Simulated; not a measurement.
All-electron atom: Fm+ in [Rn] 5f12 7s1. Method: scalar-relativistic Kohn-Sham, LB94 model potential, spin-polarised, spherical densities, finite nucleus; open shells are filled with parallel spins first (spin-orbit coupling, left out, can overturn this in heavy ions); Fermi nuclear charge, rms radius 5.89 fm (estimated from 0.836 A^(1/3) + 0.57 fm); computed with a radial shooting solver on a logarithmic mesh with Libxc functionals.

Unscreened Slater integrals over Kohn-Sham orbitals (cm^-1). They are taken over the spin-up orbitals.

integral,value
"F0(7s,7s)",60658
"F0(7s,5f)",76780
"G3(7s,5f)",4487.4
"F0(7s,6p)",73933
"G1(7s,6p)",8474.6
"F0(7s,6s)",75955
"G0(7s,6s)",3097.6
"F0(5f,5f)",183080
"F2(5f,5f)",89809
"F4(5f,5f)",58366
"F6(5f,5f)",42769
"F0(5f,6p)",141910
"F2(5f,6p)",61043
"G2(5f,6p)",39363
"G4(5f,6p)",28952
"F0(5f,6s)",167250
"G3(5f,6s)",51356
"F0(6p,6p)",124610
"F2(6p,6p)",67828
"F0(6p,6s)",137830
"G1(6p,6s)",82879
"F0(6s,6s)",158610

Derived for the open shells (J is the average intra-shell exchange parameter used in DFT+U). 5f: F4/F2 = 0.650, F6/F2 = 0.476, J = (286 F2 + 195 F4 + 250 F6)/6435 = 7422 cm^-1.

The calculation behind this needed 2.6 s of wall time on one thread (processor not recorded).
